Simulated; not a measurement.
All-electron atom: N2+ in [He] 2s2 2p1. Calculated with a radial shooting solver on a logarithmic mesh with Libxc functionals: Dirac Kohn-Sham, PBE, spin-unpolarised, spherical densities, finite nucleus; open shells fill j = l - 1/2 first; Fermi nuclear charge, rms radius 2.5582 fm.

Unscreened Slater integrals over Kohn-Sham orbitals (cm^-1). Large and small components are both included. Empty in this configuration: 2p3/2.

integral          value
F0(2p1/2,2p1/2)  176590
F0(2p1/2,2s1/2)  172280
G1(2p1/2,2s1/2)  105250
F0(2p1/2,1s1/2)  247170
G1(2p1/2,1s1/2)   29762
F0(2p1/2,2p3/2)  176520
G2(2p1/2,2p3/2)   82075
F0(2s1/2,2s1/2)  169740
F0(2s1/2,1s1/2)  238730
G0(2s1/2,1s1/2)   19008
F0(2s1/2,2p3/2)  172220
G1(2s1/2,2p3/2)  105240
F0(1s1/2,1s1/2)  902190
F0(1s1/2,2p3/2)  246930
G1(1s1/2,2p3/2)   29716
F0(2p3/2,2p3/2)  176450
F2(2p3/2,2p3/2)   82069

Run time: the run behind this took 0.04 s (wall time) on one thread (processor not recorded).
